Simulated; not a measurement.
The numbers below are computed, except where a source is named.
Isoelectronic series with 68 electrons, each ion in its NIST ground configuration. Code: a radial shooting solver on a logarithmic mesh with Libxc functionals. Model: scalar-relativistic Kohn-Sham, PBE, spin-polarised, spherical densities, point nucleus. Total energies (hartree) and mean radii <r> (bohr) (* marks an orbital that is empty in some or all of the ions):

ion	configuration	E (hartree)	6s*	5d*	5p	5s
Bi15+	[Xe] 4f14	-21460.0805	1.438	0.9866	0.8693	0.7903
Ra20+	[Xe] 4f14	-24833.4515	1.219	0.8415	0.7602	0.6949
Np25+	[Xe] 4f14	-28527.3564	1.060	0.7371	0.6764	0.6188
Cf30+	[Xe] 4f14	-32567.1710	0.9371	0.6574	0.6096	0.5563
Lr35+	[Xe] 4f14	-36986.0183	0.8383	0.5941	0.5547	0.5036

Run times: 5 timed runs behind this needed 0.3 to 0.32 s of wall time each (median 0.3 s), on one thread (processor not recorded).
